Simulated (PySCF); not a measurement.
Series: icosahedral heteroboranes. Gas-phase values, no solvent. Each species was relaxed from one start; no search for lower structures was made at this level. In the def2 sets, heavy atoms carry core potentials.

These are ωB97X-D3(BJ)/def2-SVPD // PBE0-D3(BJ)/def2-SVP (PySCF) values and carry that method's errors. All candidates: neutral, multiplicity 1. 

The LUMO comes out as 1.11 eV. The dipole moment is 0.00 D. The HOMO–LUMO gap is 12.16 eV.

Question: Which member has these values?
A) para-Si2B10H12
B) NB11H12
C) SeB11H11
D) ortho-As2B10H10

Answer: A, para-Si2B10H12. The others give NB11H12: 0.80 eV, 4.62 D, 12.25 eV; SeB11H11: -0.05 eV, 4.36 D, 11.40 eV; ortho-As2B10H10: -0.17 eV, 4.06 D, 10.68 eV
